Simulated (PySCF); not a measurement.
Finite-field polarisability of Mg²⁺ (magnesium, charge +2)

[Ne], closed-shell 1S. All numbers are calculated (PySCF 2.14, scalar relativity by spin-free X2C-1e, in x2c-QZVPPall with one added diffuse shell each of s, p, d, f type (10s7p6d3f, 82 functions)). Frozen: 1s2. Energy changes in a uniform field (μhartree):

| axis | F (au) | HF | MP2 | CCSD | CCSD(T) |
| --- | --- | --- | --- | --- | --- |
| x | 0.021 | -102.792 | -106.219 | -105.776 | -106.013 |
| x | 0.042 | -411.211 | -424.924 | -423.154 | -424.100 |

Derive α along x at CCSD(T) from the two fields.

With ΔE = −αF²/2 − γF⁴/24, α = −(16 ΔE(F) − ΔE(2F))/(6F²) = 0.4808 bohr³.

And the mean polarisability at each level?

HF 0.4662, MP2 0.4817, CCSD 0.4797, CCSD(T) 0.4808 bohr³.
